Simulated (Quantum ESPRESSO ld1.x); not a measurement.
All-electron atom: Am22+ in [Xe] 4f14 5d5 (the NIST ground configuration). Calculated with ld1.x of Quantum ESPRESSO 7.5: scalar-relativistic Kohn-Sham, LDA (Slater exchange, VWN5 correlation), spin-polarised, spherical densities, point nucleus; open shells are filled with parallel spins first.

X-ray form factor f0, the Fourier transform of the density (f0(0) = 73):

sin(theta)/lambda (1/angstrom)  f0 (electrons)
0.05                                    72.793
0.1                                     72.178
0.15                                    71.177
0.2                                     69.822
0.25                                    68.158
0.3                                     66.234
0.4                                     61.833
0.5                                     57.059
0.6                                     52.291
0.8                                     43.725
1                                       36.941
1.25                                    30.487
1.5                                     25.468
2                                       18.484

The calculation behind this took 0.94 s on one thread (processor not recorded).
